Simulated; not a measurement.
Values are calculated unless marked as measured or tabulated.
At III, configuration [Hg] 6p3 (the NIST ground configuration). Level of theory: Dirac Kohn-Sham, BLYP, spin-unpolarised, spherical densities, finite nucleus; open shells fill j = l - 1/2 first; Fermi nuclear charge, rms radius 5.5391 fm (a radial shooting solver on a logarithmic mesh with Libxc functionals).

Normalised radial functions P(r) = r R(r) (large component), r in bohr:

```
   r/bohr * 6p1/2 (the largest magnitude, 0.767, reaches the edge; | marks zero)
0.0006878                             *
0.0009321                             *
 0.001253                             *
 0.001698                             *
 0.002302                             *
 0.003095                             |*
 0.004194                             |*
 0.005684                             |*
 0.007642                             | *
  0.01036                             | *
  0.01404                             |  *
  0.01887                             |   *
  0.02558                             |   *
  0.03466                             |   *
   0.0466                             |  *
  0.06316                            *|
   0.0856                        *    |
   0.1151                       *     |
    0.156                          *  |
   0.2114                             |    *
   0.2842                             |        *
   0.3852                             |  *
    0.522                    *        |
   0.7075               *             |
   0.9512                          *  |
    1.289                             |               *
    1.747                             |                          *
    2.349                             |                        *
    3.183                             |              *
    4.314                             |    *
      5.8                             |*
    7.861                             *
```

6p1/2: eigenvalue -25.249 eV, 4 radial nodes at r = 0.0596, 0.176, 0.416, 0.994 bohr, <r> = 2.20 bohr, 90 % of the charge inside 3.20 bohr.

The calculation behind this took 0.19 s (wall time) on one thread (processor not recorded).
